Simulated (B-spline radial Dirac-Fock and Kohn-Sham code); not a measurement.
## K-line shifts caused by a second vacancy in Lr¹¹⁺

System: Lr¹¹⁺, [Rn] 5f6 (tabulated as the ground configuration, which this calculation does not bear out).

The computed values come from a radial B-spline solver: Dirac-Fock (average of configuration) total-energy differences with a finite nucleus, the Breit interaction including its frequency dependence, and self-energy and vacuum-polarisation corrections. Each two-hole energy is an average over J within one jj subconfiguration, not an observable level; in light atoms, where LS coupling holds, the j-resolved values are not observed lines, and for a K spectator the Kα1 hypersatellite is nearly forbidden. Correlation and solid-state effects are left out.

Lines without a spectator: Kα2 (K-L2) 123850.8 eV, Kα1 (K-L3) 130594.5 eV, Kβ3 (K-M2) 145467.5 eV, Kβ1 (K-M3) 147078.6 eV. Shifts in eV with one spectator hole (a dash: not computed, or left out as unreliable):

```
spectator hole      Kα2      Kα1      Kβ3      Kβ1
        K (1s)  +1739.0  +2029.5  +2304.3  +2375.1
    L2 (2p1/2)   +264.8   +408.0        –   +657.3
    L3 (2p3/2)   +117.6   +158.9   +348.0        –
    M2 (3p1/2)        –    +73.2   +114.5   +139.0
    M3 (3p3/2)   +21.24        –    +68.2    +74.6
    M4 (3d3/2)    +4.98    +4.19        –        –
    M5 (3d5/2)    -1.54    +5.38        –        –
```
